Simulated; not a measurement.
Reaction (formal exchange of groups at a C–C bond): `CC(F)(F)C(F)CF` + `C=C(C)F` → `C/C(F)=C/CF` + `CC(F)(F)CF`

Program: an electronic-structure code. Geometries: PBE0-D4/def2-TZVP. ΔE: electronic, gas phase. CBS: MP2 limit from def2 TZ/QZ plus the TZ coupled-cluster correction, frozen cores. DFT in def2-TZVPP. HSE06 is defined as in plane-wave codes. One conformer a species, not always the lowest.

```tsv
level	ΔE (kcal/mol)	difference from CCSD(T)/CBS
LDA (SPW92)	0.3	0.3
revPBE-D4	-0.8	-0.8
r2SCAN-D4	0.1	0.1
PBE0-D4	-0.6	-0.6
r2SCANh-D4	0.1	0.1
BHLYP-D4	-0.4	-0.4
BLYP	-1.8	-1.8
r2SCANh	-0.1	-0.1
HSE06	-1.0	-1.0
LC-ωPBE	-0.5	-0.5
RPA@PBE/def2-TZVPP	0.2	0.2
CCSD/def2-SVP	-0.1	-0.1
MP2/def2-TZVPP	-0.3	-0.3
CCSD(T)/def2-TZVPP	0.2	0.2
HF/def2-QZVPP	-1.1	-1.1
SCS-MP2/def2-QZVPP	-0.6	-0.6
CCSD(T)/CBS	0.0	0
```

(1) What do rigid-rotor, harmonic-oscillator terms from PBE0-D4/def2-TZVP frequencies (298.15 K, 1 bar) make of the CCSD(T)/CBS value? (An estimate is asked.)

Largest T1 diagnostic among the species: 0.011.

## Answers

(1) Computed: ΔZPE = +0.5 kcal/mol, ΔH = +0.6 kcal/mol, ΔS = 9 J/(mol·K), ΔG = -0.1 kcal/mol.

Leaving LDA and LC-ωPBE aside and taking each functional with its dispersion term where it has one, the values, not all of them listed here, spread over 1.4 kcal/mol, from BLYP-D4 to ωB97M-V. LDA lies +1.5 kcal/mol from PBE without D4. From BLYP to BHLYP (50 % exact exchange), in def2-TZVPP and without D4, ΔE moves by +0.9 kcal/mol. In def2-TZVPP, CCSD(T) changes the Hartree–Fock value by +1.2 kcal/mol (the triples alone add +0.1 kcal/mol) and MP2 changes it by +0.7 kcal/mol.

CCSD(T)/CBS has its own doubt, a few kJ/mol and more with outer-core shells, so smaller differences from it don't rank the levels.

Wall-clock times of runs on species here (9 to 14 atoms): revPBE-D4/def2-TZVPP single point (4 runs), 1.1 to 13 s each on 2 to 4 threads, plus one NVIDIA H100 GPU for one of the runs; PBE0-D4/def2-TZVP vibrational analysis (4 runs), 53 s to 4.8 min each on 2 to 4 threads, plus one NVIDIA H100 GPU for one of the runs. They ran on various AMD EPYC and Arm Neoverse processors. The hosts and some GPUs were shared, so the times are rough. The program was a development build.
